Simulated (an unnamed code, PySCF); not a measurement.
CH₁₀N₂Si₃, SMILES C[Si@@H]1[SiH2][Si@H](N)N1. Atoms are numbered in the order given.

```xyz
16

C      2.6177    -0.5878     0.9929
Si     1.2366    -0.8057    -0.2624
N     -0.3175    -1.2018     0.4687
Si    -1.5293    -0.0180     0.0273
N     -2.3363     0.6432     1.4031
Si     0.1978     1.1108    -1.1364
H      2.8133    -1.5291     1.5319
H      3.5506    -0.2868     0.4906
H      2.3561     0.1844     1.7320
H      1.6801    -1.8250    -1.2705
H     -0.5080    -2.0261     1.0330
H     -2.6528    -0.5337    -0.8195
H     -1.8377     1.1930     2.0932
H     -3.3070     0.9249     1.3327
H      0.0951     1.2442    -2.6225
H      0.6495     2.4138    -0.5513
```

Geometry optimised at PBE0-D3(BJ)/def2-SVP. The structure was generated by enumeration; whether it is a known compound was not checked. The values are those of a single conformer.

Two levels are set side by side: PBE-D3(BJ)/def2-SVP (unnamed code) and PBE0-D3(BJ)/def2-SVP (unnamed code). Each level has its own optimised geometry; the coordinates shown are those of the second. Frequencies come from the Hessian of PySCF at each geometry. Differences are taken from unrounded values.

```csv
quantity,PBE0-D3(BJ),PBE-D3(BJ),PBE-D3(BJ) minus PBE0-D3(BJ)
mean bond length (Å),1.511,1.522,0.011
bond C1–Si2 (Å),1.879,1.891,0.012
bond Si2–N3 (Å),1.763,1.777,0.015
bond Si2–Si6 (Å),2.349,2.357,0.008
bond N3–Si4 (Å),1.751,1.764,0.013
bond Si4–N5 (Å),1.727,1.743,0.016
bond Si4–Si6 (Å),2.369,2.381,0.012
bond C1–H7 (Å),1.102,1.110,0.008
bond C1–H8 (Å),1.102,1.110,0.008
bond C1–H9 (Å),1.100,1.108,0.008
bond Si2–H10 (Å),1.501,1.512,0.011
bond N3–H11 (Å),1.017,1.026,0.009
bond Si4–H12 (Å),1.498,1.510,0.012
bond N5–H13 (Å),1.013,1.023,0.010
bond N5–H14 (Å),1.013,1.023,0.010
bond Si6–H15 (Å),1.496,1.506,0.011
bond Si6–H16 (Å),1.498,1.508,0.010
highest harmonic wavenumber (cm⁻¹),3719,3585,-134
mean harmonic wavenumber (cm⁻¹),1200,1161,-39
zero-point energy (kcal/mol),72.06,69.71,-2.35
```

GGA bonds tend to be longer and softer than those of functionals with exact exchange. Differences between two approximate levels are no errors against the true value.
